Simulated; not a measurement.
`B[SiH](Cl)[SnH3]` + `CCN[SiH2]Cl` → `BN(CC)[SiH2]Cl` + `Cl[SiH2][SnH3]`  (cleavage of the B–Si bond)

Program: an electronic-structure code. Geometries: PBE0-D4/def2-TZVP. ΔE: electronic, gas phase. CCSD(T)/CBS adds triple-zeta CCSD(T) − MP2 to the extrapolated MP2 energy (def2 sets, frozen cores). DFT in def2-TZVPP. def2 core potentials past Kr. For Sn outer-core shells are correlated without core-valence functions, which leaves a few kJ/mol of doubt a bond. One conformer a species, not always the lowest.

Q: Is it downhill or uphill in electronic energy at CCSD(T)/CBS, and by how much? (Estimate.)

A: the program gave: Downhill: ΔE = -148.1 kJ/mol.

Q: What do these levels give: PBE-D4, r2SCAN-D4, PBE0-D4, ωB97X-V, PBE, r2SCAN, PBE0, CCSD(T)/def2-TZVPP, SCS-MP2/def2-QZVPP, HF/CBS(def2), MP2/CBS(def2), CCSD/CBS(def2)? (Estimate.)

A: The calculation gave: PBE-D4 -119.1, r2SCAN-D4 -133.9, PBE0-D4 -133.7, ωB97X-V -157.8, PBE -118.9, r2SCAN -133.6, PBE0 -133.5, CCSD(T)/def2-TZVPP -151.6, SCS-MP2/def2-QZVPP -158.3, HF/CBS(def2) -206.1, MP2/CBS(def2) -145.1, CCSD/CBS(def2) -156.8 kJ/mol.

Largest T1 diagnostic among the species: 0.013.

In def2-TZVPP, CCSD(T) changes the Hartree–Fock value by +53.7 kJ/mol (the triples alone add +8.7 kJ/mol) and MP2 changes it by +56.7 kJ/mol. From PBE to PBE0 (25 % exact exchange), in def2-TZVPP and without D4, ΔE moves by −14.6 kJ/mol.

Wall times of runs on species here (8 to 15 atoms): PBE-D4/def2-TZVPP single point (4 runs), 2.2 to 3.2 s each on 2 to 4 threads, plus one NVIDIA H100 GPU for one of the runs; PBE0-D4/def2-TZVP vibrational analysis (3 runs), 2 to 3 min each on 2 to 4 threads. They ran on various AMD EPYC, Arm Neoverse and Intel Xeon processors. The hosts and some GPUs were shared with other jobs. The program was a development build.
